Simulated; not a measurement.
Basis sets compared for Bi3S3⁺. Charge 1, multiplicity 1. Geometry PBE-D4/def2-SVP. The program on 4 threads of Arm Neoverse N1 on a shared host; times are rough, and most runs start from earlier orbitals.

Cartesian coordinates in Å:
```
Bi -0.713 1.992 0.504
Bi 0.677 -1.412 0.993
Bi -0.096 0.435 -2.129
S 1.678 0.897 -0.138
S -0.382 -1.944 -1.288
S -1.164 0.032 2.056
```

In the def2 sets Bi takes a core potential; there is no spin–orbit coupling. The restricted singlet is unstable towards broken spin symmetry in Hartree–Fock (as tested in another run); at PBE-D4/def2-SVP, PBE-D4/def2-TZVP, PBE0-D4/def2-SVP, PBE0-D4/def2-TZVP this wasn't settled. The structure comes from a short search, and lower isomers may exist.

```csv
level,functions,energy (Eh),HOMO (eV),LUMO (eV),wall time
PBE-D4/def2-SVP,132,-1837.6683,-9.48,-7.90,3.1 s
PBE0-D4/def2-SVP,132,-1837.6614,-10.37,-7.28,5.5 s
```

Problem. Estimate the rows for PBE-D4/def2-TZVP (with forces), PBE0-D4/def2-TZVP.

Solution. 
```csv
level,functions,energy (Eh),HOMO (eV),LUMO (eV),wall time
PBE-D4/def2-TZVP (with forces),261,-1838.1157,-9.42,-7.85,9 s
PBE0-D4/def2-TZVP,261,-1838.1035,-10.27,-7.20,21 s
```
